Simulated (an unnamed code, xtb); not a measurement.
## C4H2F2Si: which of two isomers lies lower

We compare X, `C#CC#C[SiH](F)F`, a singlet, with Y, `C=C=C=C=[Si](F)F`, a singlet. Both are isolated molecules in the gas phase, relaxed with PBE0-D4/def2-SVP.

Quicker runs give these differences E(Y) − E(X): GFN2-xTB +28.5 kcal/mol; HF/STO-3G +72.7 kcal/mol (at GFN2-xTB geometries); r2SCAN-D4/def2-SVP +31.0 kcal/mol (at GFN2-xTB geometries).

Task: Estimate E(Y) − E(X) at the level CCSD(T)/def2-SVP + ΔMP2/def2-TZVPP.

Result: Calculated at CCSD(T)/def2-SVP + ΔMP2/def2-TZVPP: E(Y) − E(X) = +39.7 kcal/mol, so structure X lies lower.

How the difference moves with the method:

```tsv
level	geometry	E(Y) − E(X) (kcal/mol)	departure from the last row (kcal/mol)	job, with rough time for the two
GFN2-xTB	GFN2-xTB	+28.5	−11.2	optimisation
HF/STO-3G	GFN2-xTB	+72.7	+33.0	single point, 0.38 s
r2SCAN-D4/def2-SVP	GFN2-xTB	+31.0	−8.7	single point, 4.2 s
PBE0-D4/def2-SVP	PBE0-D4/def2-SVP	+31.3	−8.4	optimisation, 67 s
HF/def2-SVP	PBE0-D4/def2-SVP	+51.7	+12.0	part of the CCSD(T) run
MP2/def2-SVP	PBE0-D4/def2-SVP	+48.0	+8.3	part of the CCSD(T) run
CCSD(T)/def2-SVP	PBE0-D4/def2-SVP	+40.9	+1.2	single point
CCSD(T)/def2-SVP + ΔMP2/def2-TZVPP	PBE0-D4/def2-SVP	+39.7		single point, 56 s
```

As drawn, Y has 3 C=C, 1 C=Si, 1 C–H in place of 2 C≡C, 1 C–C, 1 C–Si, 1 Si–H.

None of the levels shown reverses the order. The largest departure from CCSD(T)/def2-SVP + ΔMP2/def2-TZVPP is that of HF/STO-3G, 33.0 kcal/mol. The last row adds to CCSD(T) the change of the MP2 difference between the two basis sets, here −1.2 kcal/mol.

With thermal terms from frequencies at re-optimised GFN2-xTB minima (ideal gas, soft modes damped towards free rotors, one conformer each, 298.15 K, 1 atm): the zero-point term adds +1.2 kcal/mol; ΔH is +40.9 and ΔG +40.8 kcal/mol.

The correlated steps freeze 11 core orbitals. Run with the unnamed code, xtb 6.7.1; the last row on 2 threads of Arm Neoverse V2 on a shared host.
